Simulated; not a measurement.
## Nudged elastic band run: BH10NOSi3

Input file:

```yaml
crystal:
  periodic: [false, false, false]
  atoms:
    - { symbol: B, position_ang: [-1.327482, -1.481047, 1.141516] }
    - { symbol: Si, position_ang: [-0.443862, -0.938398, -0.572132] }
    - { symbol: Si, position_ang: [1.855306, -1.542012, -0.496408] }
    - { symbol: Si, position_ang: [-0.412332, 1.448832, -0.64293] }
    - { symbol: "N", position_ang: [0.482839, 1.914606, 0.798468] }
    - { symbol: O, position_ang: [-2.001184, 2.13329, -0.820368] }
    - { symbol: H, position_ang: [-0.83941, -1.13676, 2.178582] }
    - { symbol: H, position_ang: [-2.341768, -2.108372, 1.185538] }
    - { symbol: H, position_ang: [-1.082285, -1.474104, -1.824523] }
    - { symbol: H, position_ang: [2.054784, -3.009514, -0.757054] }
    - { symbol: H, position_ang: [2.406353, -1.22645, 0.865482] }
    - { symbol: H, position_ang: [2.63847, -0.767116, -1.518534] }
    - { symbol: H, position_ang: [0.275785, 2.019749, -1.840404] }
    - { symbol: H, position_ang: [0.496958, 1.358092, 1.640259] }
    - { symbol: H, position_ang: [0.93517, 2.812801, 0.893201] }
    - { symbol: H, position_ang: [-2.720241, 1.973902, -0.186593] }
basis:
  gaussian: { orbitals: "6-31G" }
hamiltonian:
  xc: b3lyp
  dispersion: d4
neb:
  order_check: false
  images: 5
  f_tol: 0.03
  max_iterations: 26
  final_atoms:
    - { symbol: B, position_ang: [-1.33119387, -1.49397592, 1.19071224] }
    - { symbol: Si, position_ang: [-0.43923228, -0.93985381, -0.51623048] }
    - { symbol: Si, position_ang: [1.85366411, -1.55174461, -0.53856867] }
    - { symbol: Si, position_ang: [-0.41952653, 1.44703415, -0.51731045] }
    - { symbol: "N", position_ang: [0.55379235, 1.95426115, 0.84475092] }
    - { symbol: O, position_ang: [-2.03448702, 2.08375176, -0.37113908] }
    - { symbol: H, position_ang: [-0.80712547, -1.22971027, 2.23247067] }
    - { symbol: H, position_ang: [-2.38712394, -2.04874488, 1.21780871] }
    - { symbol: H, position_ang: [-1.1202986, -1.41669878, -1.77428884] }
    - { symbol: H, position_ang: [2.03460374, -3.01035142, -0.85717735] }
    - { symbol: H, position_ang: [2.45466479, -1.28543737, 0.81159311] }
    - { symbol: H, position_ang: [2.60598309, -0.74880492, -1.56230332] }
    - { symbol: H, position_ang: [0.23284359, 2.02504171, -1.74668921] }
    - { symbol: H, position_ang: [0.49082805, 1.51434846, 1.75057192] }
    - { symbol: H, position_ang: [1.0497638, 2.83322603, 0.85133555] }
    - { symbol: H, position_ang: [-2.76005481, 1.84515771, -0.97143573] }
  initial_path:
    images:
      - { positions_ang: [[-1.327482, -1.481047, 1.141516], [-0.443862, -0.938398, -0.572132], [1.855306, -1.542012, -0.496408], [-0.412332, 1.448832, -0.64293], [0.482839, 1.914606, 0.798468], [-2.001184, 2.13329, -0.820368], [-0.83941, -1.13676, 2.178582], [-2.341768, -2.108372, 1.185538], [-1.082285, -1.474104, -1.824523], [2.054784, -3.009514, -0.757054], [2.406353, -1.22645, 0.865482], [2.63847, -0.767116, -1.518534], [0.275785, 2.019749, -1.840404], [0.496958, 1.358092, 1.640259], [0.93517, 2.812801, 0.893201], [-2.720241, 1.973902, -0.186593]] }
      - { positions_ang: [[-1.27235681, -1.50479171, 1.13616641], [-0.42164698, -0.89249763, -0.54294198], [1.80887052, -1.521059, -0.52548545], [-0.39003245, 1.44687605, -0.56656875], [0.48310933, 1.94210266, 0.86808721], [-2.01638017, 2.08417162, -0.6523502], [-0.8079691, -1.1686881, 2.17950485], [-2.26767443, -2.13460937, 1.13010013], [-1.0858236, -1.40068286, -1.75990972], [1.96634873, -2.989693, -0.70299812], [2.41988292, -1.15369417, 0.79348342], [2.56185389, -0.81811802, -1.59702816], [0.23678, 2.01311809, -1.77436822], [0.27239401, 1.60485026, 1.71075659], [1.12055237, 2.58606442, 0.8538432], [-2.63080723, 1.88414974, -0.50619121]] }
      - { positions_ang: [[-1.21723161, -1.52853641, 1.13081683], [-0.39943197, -0.84659725, -0.51375197], [1.76243505, -1.500106, -0.5545629], [-0.36773291, 1.4449201, -0.49020751], [0.48337966, 1.96959933, 0.93770643], [-2.03157634, 2.03505323, -0.48433239], [-0.77652821, -1.20061621, 2.1804277], [-2.19358086, -2.16084674, 1.07466226], [-1.08936219, -1.32726172, -1.69529645], [1.87791346, -2.969872, -0.64894225], [2.43341284, -1.08093834, 0.72148484], [2.48523779, -0.86912003, -1.67552231], [0.197775, 2.00648718, -1.70833243], [0.04783002, 1.85160853, 1.78125418], [1.30593473, 2.35932785, 0.8144854], [-2.54137345, 1.79439749, -0.82578941]] }
      - { positions_ang: [[-1.16210642, -1.55228112, 1.12546724], [-0.37721695, -0.80069688, -0.48456195], [1.71599957, -1.479153, -0.58364035], [-0.34543336, 1.44296415, -0.41384626], [0.48365, 1.99709599, 1.00732564], [-2.04677251, 1.98593485, -0.31631459], [-0.74508731, -1.23254431, 2.18135055], [-2.11948729, -2.18708411, 1.01922438], [-1.09290079, -1.25384058, -1.63068317], [1.78947818, -2.950051, -0.59488637], [2.44694276, -1.00818251, 0.64948625], [2.40862168, -0.92012205, -1.75401647], [0.15877, 1.99985627, -1.64229665], [-0.17673397, 2.09836679, 1.85175177], [1.4913171, 2.13259127, 0.7751276], [-2.45193968, 1.70464523, -1.14538762]] }
      - { positions_ang: [[-1.2184689, -1.53284605, 1.14721557], [-0.39788873, -0.84708252, -0.49511813], [1.76188775, -1.5033502, -0.56861646], [-0.37013108, 1.44432082, -0.44833432], [0.50703078, 1.98281771, 0.95313407], [-2.04267735, 2.01854049, -0.33458942], [-0.7657667, -1.23159963, 2.19839059], [-2.20869951, -2.14097104, 1.08541916], [-1.10203339, -1.30812665, -1.67855173], [1.8711867, -2.97015114, -0.68231669], [2.44951677, -1.10060079, 0.70352187], [2.47440882, -0.86301634, -1.69011209], [0.18346119, 2.00825142, -1.67709417], [0.0457867, 1.90369402, 1.81802515], [1.34413267, 2.36613619, 0.80053025], [-2.55464472, 1.75148272, -1.08740365]] }
      - { positions_ang: [[-1.27483139, -1.51341098, 1.1689639], [-0.4185605, -0.89346816, -0.5056743], [1.80777593, -1.5275474, -0.55359256], [-0.39482881, 1.44567748, -0.48282239], [0.53041157, 1.96853943, 0.89894249], [-2.03858219, 2.05114612, -0.35286425], [-0.78644608, -1.23065495, 2.21543063], [-2.29791172, -2.09485796, 1.15161394], [-1.11116599, -1.36241272, -1.72642028], [1.95289522, -2.99025128, -0.76974702], [2.45209078, -1.19301908, 0.75755749], [2.54019595, -0.80591063, -1.6262077], [0.20815239, 2.01664656, -1.71189169], [0.26830737, 1.70902124, 1.78429853], [1.19694823, 2.59968111, 0.8259329], [-2.65734976, 1.79832021, -1.02941969]] }
      - { positions_ang: [[-1.33119387, -1.49397592, 1.19071224], [-0.43923228, -0.93985381, -0.51623048], [1.85366411, -1.55174461, -0.53856867], [-0.41952653, 1.44703415, -0.51731045], [0.55379235, 1.95426115, 0.84475092], [-2.03448702, 2.08375176, -0.37113908], [-0.80712547, -1.22971027, 2.23247067], [-2.38712394, -2.04874488, 1.21780871], [-1.1202986, -1.41669878, -1.77428884], [2.03460374, -3.01035142, -0.85717735], [2.45466479, -1.28543737, 0.81159311], [2.60598309, -0.74880492, -1.56230332], [0.23284359, 2.02504171, -1.74668921], [0.49082805, 1.51434846, 1.75057192], [1.0497638, 2.83322603, 0.85133555], [-2.76005481, 1.84515771, -0.97143573]] }
```

Command:

```bash
$ dft run input.yaml --threads 1 --pin off --max-ram 2048MiB --backend cpu --events-out ev --progress --plain --runs-dir out
```

Output, in part (warnings, iteration lines, the closing report on the highest movable image, with atoms numbered from 0):

```
NEB end point (image 0): max|allowed force component| = 7.912e-3 eV/Å (the criterion of neb.relax_end_points is 1.000e-2)
NEB end point (image 6): max|allowed force component| = 1.094e-2 eV/Å (the criterion of neb.relax_end_points is 1.000e-2)
NEB iter   1: max|band force component| = 4.841e1 eV/Å  barrier→ = 6.3753 eV  barrier← = 6.3124 eV  Δτ_max = 0.2000 Å  (190 SCF iters)
NEB iter   2: max|band force component| = 7.511e0 eV/Å  barrier→ = 0.7391 eV  barrier← = 0.6762 eV  Δτ_max = 0.2000 Å  (154 SCF iters)
NEB iter   3: max|band force component| = 4.143e0 eV/Å  barrier→ = 0.3927 eV  barrier← = 0.3298 eV  Δτ_max = 0.1997 Å  (151 SCF iters)
NEB iter   4: max|band force component| = 1.337e0 eV/Å  barrier→ = 0.1838 eV  barrier← = 0.1209 eV  Δτ_max = 0.1980 Å  (148 SCF iters)
NEB iter   5: max|band force component| = 4.689e-1 eV/Å  barrier→ = 0.1148 eV  barrier← = 0.0519 eV  CI = image 3  Δτ_max = 0.2000 Å  (149 SCF iters)
NEB iter   6: max|band force component| = 3.741e-1 eV/Å  barrier→ = 0.1026 eV  barrier← = 0.0397 eV  CI = image 3  Δτ_max = 0.1334 Å  (150 SCF iters)
NEB iter   7: max|band force component| = 4.341e-1 eV/Å  barrier→ = 0.1040 eV  barrier← = 0.0411 eV  CI = image 3  Δτ_max = 0.1786 Å  (154 SCF iters)
NEB iter   8: max|band force component| = 4.480e-1 eV/Å  barrier→ = 0.1052 eV  barrier← = 0.0423 eV  CI = image 3  Δτ_max = 0.1995 Å  (152 SCF iters)
NEB iter   9: max|band force component| = 3.255e-1 eV/Å  barrier→ = 0.0953 eV  barrier← = 0.0324 eV  CI = image 3  Δτ_max = 0.1398 Å  (148 SCF iters)
NEB iter  10: max|band force component| = 2.295e-1 eV/Å  barrier→ = 0.0908 eV  barrier← = 0.0279 eV  CI = image 3  Δτ_max = 0.1996 Å  (150 SCF iters)
NEB iter  11: max|band force component| = 9.227e-1 eV/Å  barrier→ = 0.1170 eV  barrier← = 0.0541 eV  CI = image 4  Δτ_max = 0.1003 Å  (150 SCF iters)
NEB iter  12: max|band force component| = 4.807e-1 eV/Å  barrier→ = 0.0671 eV  barrier← = 0.0042 eV  CI = image 2  Δτ_max = 0.1992 Å  (153 SCF iters)
NEB iter  13: max|band force component| = 1.001e0 eV/Å  barrier→ = 0.2128 eV  barrier← = 0.1499 eV  CI = image 5  Δτ_max = 0.1008 Å  (165 SCF iters)
NEB iter  14: max|band force component| = 4.648e-1 eV/Å  barrier→ = 0.0961 eV  barrier← = 0.0331 eV  CI = image 5  Δτ_max = 0.1796 Å  (149 SCF iters)
NEB iter  15: max|band force component| = 1.937e-1 eV/Å  barrier→ = 0.0675 eV  barrier← = 0.0046 eV  CI = image 2  Δτ_max = 0.1515 Å  (150 SCF iters)
NEB iter  16: max|band force component| = 2.686e-1 eV/Å  barrier→ = 0.0640 eV  barrier← = 0.0011 eV  CI = image 5  Δτ_max = 0.2000 Å  (151 SCF iters)
NEB iter  17: max|band force component| = 2.968e-1 eV/Å  barrier→ = 0.0638 eV  barrier← = 0.0009 eV  CI = image 5  Δτ_max = 0.0990 Å  (150 SCF iters)
NEB iter  18: max|band force component| = 2.552e-1 eV/Å  barrier→ = 0.0635 eV  barrier← = 0.0006 eV  CI = image 5  Δτ_max = 0.1004 Å  (144 SCF iters)
NEB iter  19: max|band force component| = 3.757e-1 eV/Å  barrier→ = 0.0634 eV  barrier← = 0.0005 eV  CI = image 5  Δτ_max = 0.0501 Å  (144 SCF iters)
NEB iter  20: max|band force component| = 1.566e-1 eV/Å  barrier→ = 0.0633 eV  barrier← = 0.0004 eV  CI = image 5  Δτ_max = 0.0659 Å  (141 SCF iters)
NEB iter  21: max|band force component| = 9.315e-2 eV/Å  barrier→ = 0.0633 eV  barrier← = 0.0004 eV  CI = image 5  Δτ_max = 0.0408 Å  (146 SCF iters)
NEB iter  22: max|band force component| = 5.787e-2 eV/Å  barrier→ = 0.0633 eV  barrier← = 0.0004 eV  CI = image 5  Δτ_max = 0.0148 Å  (142 SCF iters)
NEB iter  23: max|band force component| = 3.444e-2 eV/Å  barrier→ = 0.0633 eV  barrier← = 0.0004 eV  CI = image 5  Δτ_max = 0.0105 Å  (124 SCF iters)
NEB iter  24: max|band force component| = 2.216e-2 eV/Å  barrier→ = 0.0633 eV  barrier← = 0.0004 eV  CI = image 5  Δτ_max = 0.0000 Å  (264 SCF iters)
Total energy: -28007.18220905 eV, -1029.2449622326 hartree
Atom 0 at    -1.336926    -1.481225     1.178837 Å, force     0.000155     0.001341    -0.000458 eV/Å
Atom 1 at    -0.441588    -0.926114    -0.525693 Å, force     0.000730    -0.000514    -0.000115 eV/Å
Atom 2 at     1.848685    -1.549791    -0.539673 Å, force    -0.000285     0.000289    -0.000376 eV/Å
Atom 3 at    -0.402882     1.463081    -0.527904 Å, force    -0.001499     0.000957     0.000572 eV/Å
Atom 4 at     0.552007     1.966075     0.849882 Å, force    -0.000123    -0.001974     0.003628 eV/Å
Atom 5 at    -2.017631     2.108417    -0.443474 Å, force     0.003161    -0.004367    -0.004219 eV/Å
Atom 6 at    -0.815969    -1.217643     2.222147 Å, force     0.000033    -0.001302     0.000324 eV/Å
Atom 7 at    -2.393789    -2.035168     1.203374 Å, force    -0.000687     0.001473    -0.000517 eV/Å
Atom 8 at    -1.124240    -1.403024    -1.782729 Å, force    -0.000194    -0.000539    -0.000010 eV/Å
Atom 9 at     2.022843    -3.006126    -0.872844 Å, force     0.000275     0.000004     0.000326 eV/Å
Atom 10 at     2.439885    -1.301285     0.818195 Å, force     0.000437     0.000614    -0.000127 eV/Å
Atom 11 at     2.611935    -0.739101    -1.549470 Å, force    -0.000067    -0.000305    -0.000421 eV/Å
Atom 12 at     0.285907     2.036836    -1.736122 Å, force    -0.000197     0.000077     0.000594 eV/Å
Atom 13 at     0.445871     1.556135     1.765845 Å, force     0.000977     0.000792    -0.000840 eV/Å
Atom 14 at     1.088341     2.821118     0.845350 Å, force     0.000001     0.001207    -0.000583 eV/Å
Atom 15 at    -2.785349     1.685314    -0.861620 Å, force    -0.002717     0.002245     0.002222 eV/Å
Dipole moment:     0.043081    -0.121010     0.038007 e Å
```

It converged. The top lies less than 8 meV above the higher end, about what the thresholds resolve: that end is a shoulder or a very shallow well. A vibrational analysis at the climbing image gives one clearly imaginary mode, 100i cm⁻¹: a first-order saddle point. Limits of this set-up: no polarisation functions.

Final band (atoms are numbered from 1 in the order of the input):

```json
{"image": "0", "path coordinate (Å)": "0.00", "energy (eV)": "0.000", "height of N5 over the plane of its neighbours (Å)": "-0.04"}
{"image": "1", "path coordinate (Å)": "0.23", "energy (eV)": "0.001", "height of N5 over the plane of its neighbours (Å)": "-0.05"}
{"image": "2", "path coordinate (Å)": "0.47", "energy (eV)": "0.011", "height of N5 over the plane of its neighbours (Å)": "-0.05"}
{"image": "3", "path coordinate (Å)": "0.70", "energy (eV)": "0.033", "height of N5 over the plane of its neighbours (Å)": "-0.07"}
{"image": "4", "path coordinate (Å)": "0.93", "energy (eV)": "0.057", "height of N5 over the plane of its neighbours (Å)": "-0.08"}
{"image": "5", "path coordinate (Å)": "1.17", "energy (eV)": "0.063", "height of N5 over the plane of its neighbours (Å)": "-0.08"}
{"image": "6", "path coordinate (Å)": "1.41", "energy (eV)": "0.063", "height of N5 over the plane of its neighbours (Å)": "-0.08"}
```

Time of the run: 15 min on 1 thread of Arm Neoverse V2, with other jobs on the host, peak memory 0.23 GiB.
